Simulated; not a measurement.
Other settings, tried on Ga(SeMe2)H3 (C2H9GaSe).

```yaml
crystal:
  periodic: [false, false, false]
  atoms:
    - {symbol: Ga, position_ang: [0.564231, 0.801656, -1.880017]}
    - {symbol: Se, position_ang: [0.470335, 0.685569, 0.726375]}
    - {symbol: C, position_ang: [0.956040, -1.180512, 0.921689]}
    - {symbol: C, position_ang: [-1.449619, 0.478696, 0.891080]}
    - {symbol: H, position_ang: [0.432838, -1.773710, 0.159845]}
    - {symbol: H, position_ang: [0.709733, -1.525628, 1.934313]}
    - {symbol: H, position_ang: [2.039757, -1.247414, 0.759136]}
    - {symbol: H, position_ang: [-1.805336, -0.229892, 0.131162]}
    - {symbol: H, position_ang: [-1.701905, 0.137370, 1.903493]}
    - {symbol: H, position_ang: [-1.893362, 1.466276, 0.709234]}
    - {symbol: H, position_ang: [2.128214, 0.712319, -2.075763]}
    - {symbol: H, position_ang: [-0.159910, 2.191679, -2.074193]}
    - {symbol: H, position_ang: [-0.291027, -0.516389, -2.106353]}
basis:
  gaussian: {orbitals: def2-SVP, point_charges: [{charge: 1.00, position_ang: [5.782, -0.090, -0.816]}]}
hamiltonian: {xc: {name: HSE06}}
scf: {omitted_lower_state_checks: [starts]}
```

```sh
$ dft run in.yaml --threads 2 --pin off --events-out ev --progress --plain --max-ram 32768MiB --backend cpu
```

It prints (some lines left out):

```
Functional definition: HSE06
1392 factors; integrals over basis functions are off by at most 1.4e-3 eV
114 factors; integrals over basis functions are off by at most 2.8e-7 eV
mean field evaluation 1: about -119907.8966 eV, gradient 5.3e1 eV
mean field evaluation 2: about -119903.5543 eV, gradient 6.6e1 eV
mean field evaluation 4: about -119914.4458 eV, gradient 1.3e0 eV
mean field evaluation 8: about -119914.5968 eV, gradient 1.3e-1 eV
mean field evaluation 16: about -119914.5968 eV, gradient 7.0e-5 eV
mean field -119914.59681668 eV, -4406.7801519799 hartree, gradient 7.0e-5 eV, S^2 0.000000; 0 other end points of the search recorded, 0 dependent functions left out
reference -119914.59686039 eV, -4406.7801535861 hartree; 43, 43 occupied and 94, 94 virtual orbitals, 1392 factors
Total energy: -119914.59686039 eV, -4406.7801535861 hartree
Checks for a lower state left out: starts
```

Run time 3.8 s (2 threads of AMD EPYC 7R13 on a shared host).

HSE06 is defined as in plane-wave codes, on full-range PBE exchange.
